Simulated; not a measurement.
Consider the ligand exchange at the Si–C bond: `CC1(F)C=C1[SiH3]` + `FCS` → `FCS[SiH3]` + `CC1(F)C=C1`.

Calculated with an electronic-structure code (gas phase, PBE0-D4/def2-TZVP geometries, no zero-point term in ΔE). CBS: MP2 limit from def2 TZ/QZ plus the TZ coupled-cluster correction, frozen cores. Functionals use def2-TZVPP. One conformer a species, not always the lowest.

`CC1(F)C=C1[SiH3]`:

Z-matrix (Å, degrees):
```
C
C 1 1.497
H 1 1.092 2 110.4
H 1 1.090 2 110.4 3 -120.3
H 1 1.093 2 110.5 3 119.4
F 2 1.395 1 108.8 3 -58.8
C 2 1.448 1 127.1 3 153.2
C 2 1.483 1 125.9 3 85.7
H 7 1.079 2 147.9 1 72.0
Si 8 1.843 2 146.6 1 -69.3
H 10 1.484 8 110.2 2 -178.9
H 10 1.483 8 109.0 2 -58.1
H 10 1.485 8 108.8 2 60.8
```

`FCS`:

Cartesian coordinates in Å:
```
F -0.084 -1.400 0.609
C -0.317 -0.071 0.346
S 0.105 0.397 -1.328
H 0.247 0.522 1.066
H -1.386 0.122 0.457
H 1.435 0.430 -1.149
```

`FCS[SiH3]`:

Z-matrix (Å, degrees):
```
C
S 1 1.802
F 1 1.373 2 112.7
H 1 1.092 2 106.5 3 118.9
H 1 1.092 2 110.6 3 -121.1
Si 2 2.139 1 99.5 3 71.8
H 6 1.483 2 112.5 1 -73.7
H 6 1.487 2 108.8 1 47.4
H 6 1.483 2 105.6 1 166.5
```

`CC1(F)C=C1`:

Cartesian coordinates in Å:
```
C -0.376 -0.024 1.245
C -0.320 -0.070 -0.251
F -1.606 -0.331 -0.733
C 0.789 -0.553 -1.073
C 0.548 0.724 -1.121
H -0.734 -0.977 1.642
H -1.062 0.758 1.577
H 0.613 0.178 1.657
H 1.365 -1.398 -1.414
H 0.781 1.694 -1.530
```

```
           species  PBE energy (Eh)
`CC1(F)C=C1[SiH3]`       -545.54344
             `FCS`       -537.68809
       `FCS[SiH3]`       -828.25465
      `CC1(F)C=C1`       -254.98817
```

Work out ΔE.

ΔE = (-828.25465) + (-254.98817) − (-545.54344) − (-537.68809) = -0.01129 Eh = -7.1 kcal/mol. CCSD(T)/CBS gives -7.0 kcal/mol.

Largest T1 diagnostic among the species: 0.012.

Wall-clock times of runs on species here (6 to 13 atoms): PBE0-D4/def2-TZVPP single point (4 runs), 1.4 to 4.8 s each on 2 to 4 threads; PBE0-D4/def2-TZVP relaxation (4 runs), 13 to 48 s each on 2 to 4 threads; PBE0-D4/def2-TZVP vibrational analysis (3 runs), 38 s to 3.4 min each on 2 threads; CCSD(T)/def2-TZVPP single point (4 runs), 14 s to 7.9 min each on 2 to 4 threads. They ran on Arm Neoverse V1 or Intel Xeon at 2.6 GHz. The hosts were shared, so the times are rough. The program was a development build.
